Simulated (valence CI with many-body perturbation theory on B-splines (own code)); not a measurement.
The numbers below are computed, except where a source is named.
## Ladder of approximations for Og113+

Method: valence CI with perturbative core correlation (CI+MBPT): three valence electrons over a frozen Dirac-Fock core [He], a basis of 11 s, 11 p, 9 d, 7 f, 5 g, 2 h, 1 i functions for each j, with the one-electron correlation potential Σ1, the two-electron term Σ2, the three-electron term Σ3, Breit, model QED; selected CI, second order for the rest (own B-spline code, finite nucleus).

The last digits are not significant, and no measured levels were compared; by estimate large intervals hold to a few tenths of a per cent, small ones and those within an open d or f shell to about a per cent. The start configuration was taken from a lighter ion of the sequence.

Each rung adds one term. CI alone is the Dirac-Coulomb CI over the frozen core; QED comes last and gives the full result, which names the levels. Energies are above (2s^2 2p1/2) J=1/2 on the same rung, in eV.

Levels are named by their leading jj configuration (3d3/2^4 stands for four electrons in 3d with j = 3/2), which in mixed levels can hold well under half, so a name can repeat and another be missing. Letters in brackets count levels of one name in rising energy.

```
                     Level  CI alone   + Σ1   + Σ2   + Σ3  + Breit   Full
        (2s 2p1/2^2) J=1/2       351    349    348    348      491    397
        (2s^2 2p3/2) J=3/2     15736  15738  15738  15737    15566  15547
(2s 2p1/2 2p3/2) J=3/2 [a]     15888  15888  15888  15887    15828  15719
    (2s 2p1/2 2p3/2) J=5/2     15974  15975  15974  15974    15854  15745
(2s 2p1/2 2p3/2) J=3/2 [b]     16109  16109  16108  16108    16028  15918
    (2s 2p1/2 2p3/2) J=1/2     16098  16098  16097  16097    16036  15927
     (2p1/2^2 2p3/2) J=3/2     16450  16449  16447  16446    16516  16316
        (2s 2p3/2^2) J=5/2     31714  31715  31715  31714    31449  31325
        (2s 2p3/2^2) J=1/2     31888  31890  31889  31889    31676  31552
        (2s 2p3/2^2) J=3/2     31916  31918  31917  31917    31681  31556
     (2p1/2 2p3/2^2) J=3/2     32091  32091  32090  32089    31961  31741
     (2p1/2 2p3/2^2) J=5/2     32139  32139  32138  32138    31966  31747
     (2p1/2 2p3/2^2) J=1/2     32214  32214  32213  32213    32099  31879
           (2s^2 3s) J=1/2     36835  36837  36837  36836    36654  36644
        (2s^2 3p1/2) J=1/2     36929  36930  36930  36929    36790  36745
   (2s 2p1/2 3s) J=1/2 [a]     36980  36980  36980  36980    36899  36803
       (2s 2p1/2 3s) J=3/2     37035  37035  37035  37034    36922  36824
(2s 2p1/2 3p1/2) J=1/2 [a]     37040  37040  37040  37039    37000  36873
    (2s 2p1/2 3p1/2) J=3/2     37108  37108  37107  37107    37018  36892
   (2s 2p1/2 3s) J=1/2 [b]     37121  37122  37121  37121    37027  36933
(2s 2p1/2 3p1/2) J=1/2 [b]     37228  37228  37227  37226    37176  37050
        (2p1/2^2 3s) J=1/2     37423  37422  37421  37420    37481  37295
     (2p1/2^2 3p1/2) J=1/2     37473  37472  37470  37470    37561  37347
        (2s^2 3p3/2) J=3/2     41585  41587  41587  41586    41387  41347
        (2s^2 3d3/2) J=3/2     41689  41690  41690  41690    41485  41437
(2s 2p1/2 3p3/2) J=3/2 [a]     41712  41712  41712  41712    41628  41500
    (2s 2p1/2 3p3/2) J=5/2     41783  41783  41783  41782    41653  41525
(2s 2p1/2 3p3/2) J=3/2 [b]     41792  41792  41792  41791    41671  41545
    (2s 2p1/2 3p3/2) J=1/2     41792  41793  41792  41792    41677  41549
(2s 2p1/2 3d3/2) J=3/2 [a]     41798  41798  41798  41797    41714  41580
    (2s 2p1/2 3d3/2) J=5/2     41870  41870  41869  41869    41740  41606
```

(1) How does the ionisation energy move along the ladder, and which term matters most?

Results:

(1) CI alone 62641, + Σ1 62642, + Σ2 62642, + Σ3 62642, + Breit 62430, + QED 62383 eV. The largest step is Breit, -212 eV.

The calculation behind this needed 1.8 min of wall time on one thread of Arm Neoverse V1. The host was shared with other jobs.
